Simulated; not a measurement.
## Energy profile

The step: C₃H₁₀Si (C[SiH](C)C) + H₂O + NH₃ → C₃H₁₁NSi (C[Si](C)(C)N) + H₂O + H₂; bonds formed: Si1–N7, H2–H8, H6–O9; bonds broken: Si1–H2, H6–N7, H8–O9 (atoms numbered as in the saddle structure below).

```json
{"atom": "Si1", "x (Å)": "-0.3570", "y (Å)": "-0.2206", "z (Å)": "-0.0786"}
{"atom": "H2", "x (Å)": "0.9568", "y (Å)": "-0.3990", "z (Å)": "1.3897"}
{"atom": "C3", "x (Å)": "-1.4136", "y (Å)": "-0.0129", "z (Å)": "-1.6543"}
{"atom": "C4", "x (Å)": "-1.0451", "y (Å)": "1.1054", "z (Å)": "1.0529"}
{"atom": "C5", "x (Å)": "-0.5643", "y (Å)": "-2.0429", "z (Å)": "0.3110"}
{"atom": "H6", "x (Å)": "1.8923", "y (Å)": "0.8412", "z (Å)": "-0.1668"}
{"atom": "N7", "x (Å)": "1.2547", "y (Å)": "0.2585", "z (Å)": "-0.9170"}
{"atom": "H8", "x (Å)": "1.6929", "y (Å)": "0.2828", "z (Å)": "1.3817"}
{"atom": "O9", "x (Å)": "2.5479", "y (Å)": "1.1053", "z (Å)": "1.0213"}
{"atom": "H10", "x (Å)": "-1.1071", "y (Å)": "-0.6902", "z (Å)": "-2.4591"}
{"atom": "H11", "x (Å)": "-2.4616", "y (Å)": "-0.2371", "z (Å)": "-1.4314"}
{"atom": "H12", "x (Å)": "-1.3870", "y (Å)": "1.0092", "z (Å)": "-2.0494"}
{"atom": "H13", "x (Å)": "-2.0264", "y (Å)": "1.4538", "z (Å)": "0.7205"}
{"atom": "H14", "x (Å)": "-0.3693", "y (Å)": "1.9654", "z (Å)": "1.0737"}
{"atom": "H15", "x (Å)": "-1.1174", "y (Å)": "0.7330", "z (Å)": "2.0762"}
{"atom": "H16", "x (Å)": "0.3026", "y (Å)": "-2.6077", "z (Å)": "-0.0445"}
{"atom": "H17", "x (Å)": "-1.4554", "y (Å)": "-2.4584", "z (Å)": "-0.1676"}
{"atom": "H18", "x (Å)": "-0.6200", "y (Å)": "-2.2003", "z (Å)": "1.3889"}
{"atom": "H19", "x (Å)": "1.1004", "y (Å)": "0.7519", "z (Å)": "-1.7902"}
{"atom": "H20", "x (Å)": "1.7984", "y (Å)": "-0.5736", "z (Å)": "-1.1283"}
{"atom": "H21", "x (Å)": "2.3782", "y (Å)": "1.9364", "z (Å)": "1.4715"}
```

Electronic energies by CCSD(T) at an estimated basis limit (MP2 extrapolated from triple and quadruple zeta, plus CCSD(T) − MP2 in triple zeta), on PBE0-D4/def2-TZVP structures; C$_{3}$H$_{15}$NOSi, singlet; no counterpoise correction. Basis: def2-TZVPP and def2-QZVPP; cores frozen in the correlated methods. Extrapolation: Hartree–Fock as exp(−7.88 √X), correlation as X^−2.97.

(1) Give the profile in kcal/mol, counted from the separated reactants. (An estimate is asked for; the value comes from the calculation.)

No T1 diagnostic of these runs exceeds 0.011.

Results:

(1) By the calculation:
```json
{"point": "separated: C$_{3}$H$_{10}$Si (linked as [CH3][SiH]([CH3])[CH3]; Si1, H2, C3, C4, C5, H10, H11, H12, H13, H14, H15, H16, H17, H18; singlet) + NH$_{3}$ (H6, N7, H19, H20; singlet) + H$_{2}$O (H8, O9, H21; singlet)", "kcal/mol": "0.00"}
{"point": "start structure", "kcal/mol": "-6.57"}
{"point": "saddle", "kcal/mol": "34.73"}
{"point": "end structure", "kcal/mol": "-15.75"}
{"point": "separated: C$_{3}$H$_{11}$NSi (linked as [CH3][Si]([CH3])([CH3])[NH2]; Si1, C3, C4, C5, N7, H10, H11, H12, H13, H14, H15, H16, H17, H18, H19, H20; singlet) + H$_{2}$ (H2, H8; singlet) + H$_{2}$O (H6, O9, H21; singlet)", "kcal/mol": "-8.02"}
```

For scale, one of the runs: CCSD(T)/def2-TZVPP, 407 basis functions, launched by `dft run in.yaml --threads 4 --pin off --events-out ev --progress --plain --max-ram 66560MiB --backend cuda --devices 0, --max-vram 37GiB`. Time: 33 s of wall clock on 4 CPU threads of an AMD EPYC 7R13 and a share of one NVIDIA H100; the host was shared. Peak host memory: 0.88 GiB.
